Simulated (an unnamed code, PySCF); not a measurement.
Molecule: dichloro(dimethyl)silane, C2H6Cl2Si, net charge 0, singlet state. SMILES: Cl[Si](C)(Cl)C
Structure (B3LYP-D3(BJ)/def2-TZVP (unnamed code) minimum search):
```
Si
C 1 1.8548
H 2 1.0902 1 110.71
H 2 1.0918 3 108.46 1 121.08
H 2 1.0918 3 108.46 4 117.84
C 1 1.8548 2 114.27 3 -180.00
H 6 1.0902 1 110.71 2 180.00
H 6 1.0918 7 108.46 1 -121.08
H 6 1.0918 7 108.46 8 -117.84
Cl 1 2.0697 2 108.65 3 58.51
Cl 1 2.0697 2 108.65 3 -58.51
```
Charge 0, spin multiplicity 1.

Wanted: vertical ionisation energy (to the doublet state of charge +1; each state is the SCF solution reached for its spin; for the doublet the Hartree-Fock reference is unstable and T1 is 0.032), in eV. Correlated levels leave the core frozen unless marked. UHF or UKS for open shells. No spin-orbit coupling. Non-relativistic. 

| level | program | vertical ionisation energy (eV) |
|---|---|---|
| HF/aug-cc-pV(T+d)Z | unnamed code | 10.61 |
| SVWN5/def2-TZVPD | unnamed code | 10.18 |
| PBE/def2-TZVPD | unnamed code | 10.04 |
| r2SCAN/def2-TZVPD | unnamed code | 10.27 |
| B3LYP/def2-TZVPD | unnamed code | 10.47 |
| PBE0/def2-TZVPD | unnamed code | 10.52 |
| BHLYP/def2-TZVPD | unnamed code | 10.88 |
| CAM-B3LYP/def2-TZVPD | unnamed code | 10.84 |
| wB97M-V/def2-TZVPD | unnamed code | 10.88 |
| wB97X-V/def2-TZVPD | unnamed code | 10.96 |
| B2PLYP/def2-TZVPD | unnamed code | 10.66 |
| RI-MP2/aug-cc-pV(T+d)Z | unnamed code | 11.66 |
| CCSD/aug-cc-pV(D+d)Z | unnamed code | 11.00 |
| CCSD(T)/aug-cc-pV(D+d)Z | unnamed code | 10.88 |

For comparison, minus the highest occupied orbital energy (PySCF): 11.85 eV at HF/def2-TZVPD, 7.96 eV at TPSSh/def2-TZVPD, 7.45 eV at SVWN5/def2-TZVPD.
